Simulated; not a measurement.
## CH5GaInN: where a starting geometry ends

The starting geometry of this gas-phase singlet was optimised with GFN2-xTB.

```yaml
atoms:
  - { symbol: C, position_ang: [0.5484, 1.1453, 0.2890] }
  - { symbol: Ga, position_ang: [-1.4953, 0.1156, -1.6960] }
  - { symbol: In, position_ang: [1.3416, -1.6302, -0.9367] }
  - { symbol: N, position_ang: [0.0130, -0.1987, 0.0805] }
  - { symbol: H, position_ang: [1.2992, 1.3578, -0.4860] }
  - { symbol: H, position_ang: [1.0324, 1.2590, 1.2681] }
  - { symbol: H, position_ang: [-0.6137, -0.3925, 0.8583] }
  - { symbol: H, position_ang: [-0.2456, 1.9009, 0.2024] }
  - { symbol: H, position_ang: [-2.6314, 1.1857, -0.4751] }
```

**Question.** Predict what becomes of its bonds when it is optimised with BLYP-D3(BJ)/def2-SVP.

**Answer.** New bonds form, giving a structure given below by its coordinates. Distances that change by over a tenth: Ga2–In3 (3.42 → 3.02 Å), In3–N4 (2.20 → 2.46 Å). Contacts that close: Ga2–N4 (2.35 → 2.10 Å), Ga2–H9 (1.98 → 1.66 Å).

The energy falls by 0.40 eV over 25 steps:

| step | E − E(last) (eV) |
| --- | --- |
| 1 | 0.401 |
| 4 | 0.091 |
| 6 | 0.025 |
| 9 | 0.010 |
| 12 | 0.002 |
| 14 | 0.001 |
| 17 | 0.000 |
| 20 | 0.000 |
| 22 | 0.000 |
| 25 | 0.000 |

Final geometry (Å):

```
atom    x (Å)    y (Å)    z (Å)
   C   0.5153   1.2873   0.4173
  Ga  -1.5745  -0.3086  -1.3717
  In   0.9683  -1.9053  -1.0812
   N  -0.0885  -0.0149   0.0876
   H   0.8239   1.7990  -0.5171
   H   1.4270   1.1952   1.0534
   H  -0.3886  -0.4887   0.9581
   H  -0.1960   1.9708   0.9348
   H  -2.2384   1.2080  -1.3767
```

Frequencies at the end are all real (lowest 64 cm⁻¹). Atoms past krypton carry core potentials, without spin–orbit terms. Run with an electronic-structure code, 29 s on 2 threads of Intel(R) Xeon(R) 6975P-C (Granite Rapids) (shared host).
